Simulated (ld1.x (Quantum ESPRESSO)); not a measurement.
# Pseudopotential generation for gadolinium (Gd): PAW, PBE, scalar-relativistic.

Input for ld1.x (Quantum ESPRESSO) 7.5:

```
&input
   title='Gd', zed=64., rel=1, dft='PBE', iswitch=3,
   config='[Xe] 4f7 5d1 6s2 6p0',
   nld=4, rlderiv=3.55, eminld=-4.0, emaxld=5.0, deld=0.02
 /
 &inputp
   pseudotype=3, lpaw=.true., tm=.true., lloc=-2, rcloc=0.60,
   nlcc=.true., new_core_ps=.true., rcore=0.55,
   which_augfun='PSQ', rmatch_augfun=0.45,
   file_pseudopw='Gd.UPF', file_wfcaegen='ae.wfc', file_wfcncgen='nc.wfc', file_beta='beta', file_chi='chi', file_wfcusgen='us.wfc'
 /
8
6S  1  0   2.00   0.00  2.40  3.25  0.0
6S  1  0   0.00   1.05  2.40  3.25  0.0
5P  2  1   6.00   0.00  2.40  2.70  0.0
6P  3  1   0.00   0.00  2.40  2.70  0.0
5D  3  2   1.00   0.00  2.30  2.85  0.0
5D  3  2   0.00   1.45  2.30  2.85  0.0
4F  4  3   7.00   0.00  0.45  0.65  0.0
4F  4  3   0.00   2.05  0.45  0.65  0.0
 &test
   configts(1)='4f7 5p6 5d1 6s2 6p0'
 /
```

Command:

```bash
ld1.x < Gd.in > Gd.out
```

Resulting log (shortened: banner, matrices, multipoles, cross overlaps and the repeated all-electron block are left out):

```
[... start of the log left out ...]
     s(4D/4D) =  1.000000  <r> =   0.6359  <r2> =    0.4690  r(max) =   0.5577
     s(4F/4F) =  1.000000  <r> =   0.8661  <r2> =    0.9898  r(max) =   0.5647
     s(5D/5D) =  1.000000  <r> =   2.8481  <r2> =   10.0759  r(max) =   1.9467
     s(6S/6S) =  1.000000  <r> =   3.9903  <r2> =   18.1072  r(max) =   3.3741
     s(6P/6P) =  1.000000  <r> =   5.6409  <r2> =   36.7719  r(max) =   4.5545

     ------------------------ End of All-electron run ------------------------

     --------------------- Generating PAW atomic setup --------------------

      Generating local potential from pseudized AE potential:
      Matching radius rcloc =   0.6000
      Enforcing V''(0)=0 (lloc=-2)

      Local pseudo, rcloc= 0.601 Estimated cut-off energy=    85.05 Ry

      Computing core charge for nlcc:

       r > 0.55 : true rho core
      Core charge pseudized with two Bessel functions
      Integrated core pseudo-charge :  23.89
      Wfc-us  6S rcutus= 3.291  Estimated cut-off energy=    11.34 Ry
      Wfc-us  6S rcutus= 3.291  Estimated cut-off energy=     6.59 Ry
      Wfc-us  5P rcutus= 2.694  Estimated cut-off energy=    11.95 Ry
      Wfc-us  6P rcutus= 2.694  Estimated cut-off energy=    22.33 Ry
      Wfc-us  5D rcutus= 2.832  Estimated cut-off energy=    14.23 Ry
      Wfc-us  5D rcutus= 2.832  Estimated cut-off energy=    25.81 Ry
      Wfc-us  4F rcutus= 0.648  Estimated cut-off energy=   365.26 Ry
      l=   3 integral=    0.000002135 r(ikk)     0.734266613

 %%%%%%%%%%%%%%%%%%%%%%%%%%%%%%%%%%%%%%%%%%%%%%%%%%%%%%%%%%%%%%%%%%%%%%%%%%%%%%
     Error in routine compute_chi (1):
     chi too large beyond r_c
 %%%%%%%%%%%%%%%%%%%%%%%%%%%%%%%%%%%%%%%%%%%%%%%%%%%%%%%%%%%%%%%%%%%%%%%%%%%%%%

     stopping ...
```

The run stopped because the function χ = (ε − T − V_loc)φ does not vanish beyond the cutoff radius.

The run took about 0.19 s on one core of a shared server CPU.
